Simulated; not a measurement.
`C=C(F)C(F)=C(F)F`, charge 0, multiplicity 1.

Give a relaxed structure at PBE0-D4/def2-TZVP. (Best estimate.)

The calculation gave: 
Cartesian coordinates in Å:
```
C 1.0403 1.5271 -0.3962
C 0.2934 0.4461 -0.5614
F -0.0330 0.0120 -1.7820
C -0.2429 -0.3699 0.5101
F 0.0672 0.0420 1.7432
C -0.9966 -1.4646 0.4061
F -1.4270 -2.1252 1.4482
F -1.3933 -2.0067 -0.7105
H 1.2937 1.8624 0.5979
H 1.3982 2.0767 -1.2554
```
Point group Cs.
This is one stationary point; other conformers may exist.

Wall time of a run on this molecule: PBE0-D4/def2-TZVP vibrational analysis, 2.2 min. It ran on 8 threads of Arm Neoverse V1. Shared host; development build.
